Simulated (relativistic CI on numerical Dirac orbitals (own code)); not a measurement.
## Cf⁶⁰⁺: q coefficients and field-shift factors

Calculated at this level of theory: Dirac-Coulomb-Breit CI, KLI orbitals optimised for each configuration, derivatives by finite differences, unscaled Slater integrals, QED left out (own radial code, finite nucleus).

Configuration list (outside the closed core [Ar] 3d10): 4s²4p⁶4d², 4s²4p⁶4d4f, 4s²4p⁵4d³, 4s²4p⁶4f², 4s²4p⁴4d⁴, 4s4p⁶4d²4f, 4p⁶4d⁴, 4s²4p⁶4f5s. Levels of other configurations are missing.

With x = (α/α₀)² − 1 an excitation energy changes as ω = ω₀ + qx; K = 2q/ω₀ is the relative enhancement. Terms are leading LS components, so labels can repeat. The field-shift factor is F = δν/δ⟨r²⟩ for the transition from the lowest level.

Lowest level 4s²4p⁶4d² ³F2.

| Level | ω₀ (cm⁻¹) | q (cm⁻¹) | K | F (GHz/fm²) |
| --- | --- | --- | --- | --- |
| 4s²4p⁶4d² ³P0 | 103755 | 10190 | 0.197 | 0.436 |
| 4s²4p⁶4d² ³F3 | 651128 | 693500 | 2.13 | 72.1 |
| 4s²4p⁶4d² ³P2 | 697525 | 694400 | 1.99 | 72.9 |
| 4s²4p⁶4d² ³P1 | 716695 | 697700 | 1.95 | 73.4 |
| 4s²4p⁶4d² ¹G4 | 721414 | 694500 | 1.93 | 74.2 |
| 4s²4p⁶4d² ³F4 | 1340653 | 1.386e+06 | 2.07 | 145 |
| 4s²4p⁶4d² ¹D2 | 1376203 | 1.391e+06 | 2.02 | 146 |
| 4s²4p⁶4d² ¹S0 | 1474544 | 1.392e+06 | 1.89 | 147 |
| 4s²4p⁵4d³ ³D°2 | 2048635 | 160500 | 0.157 | 92.7 |
| 4s²4p⁵4d³ ⁵D°1 | 2082845 | 175600 | 0.169 | 97.7 |
| 4s²4p⁵4d³ ³P°0 | 2093240 | 159400 | 0.152 | 99 |
| 4s²4p⁵4d³ ³F°3 | 2108048 | 158100 | 0.15 | 91 |
| 4s²4p⁵4d³ ⁵F°3 | 2641436 | 845700 | 0.64 | 163 |
| 4s²4p⁵4d³ ⁵S°2 | 2673593 | 848400 | 0.635 | 164 |
| 4s²4p⁵4d³ ⁵G°4 | 2676396 | 846900 | 0.633 | 162 |
| 4s²4p⁵4d³ ⁵D°2 | 2704760 | 856300 | 0.633 | 171 |
| 4s²4p⁵4d³ ⁵D°1 | 2709296 | 848400 | 0.626 | 168 |
| 4s²4p⁵4d³ ³G°5 | 2721538 | 846100 | 0.622 | 161 |
| 4s²4p⁵4d³ ⁵D°0 | 2723355 | 847500 | 0.622 | 168 |
| 4s²4p⁵4d³ ³G°3 | 2726257 | 848800 | 0.623 | 169 |
| 4s²4p⁵4d³ ³F°4 | 2726495 | 843400 | 0.619 | 170 |
| 4s²4p⁵4d³ ³H°6 | 2727702 | 838200 | 0.615 | 158 |
| 4s²4p⁵4d³ ³G°4 | 2767845 | 845300 | 0.611 | 167 |

At this charge energies of transitions that change n are usually good to better than 1 %, and those within a shell (Δn = 0) to a few per cent.
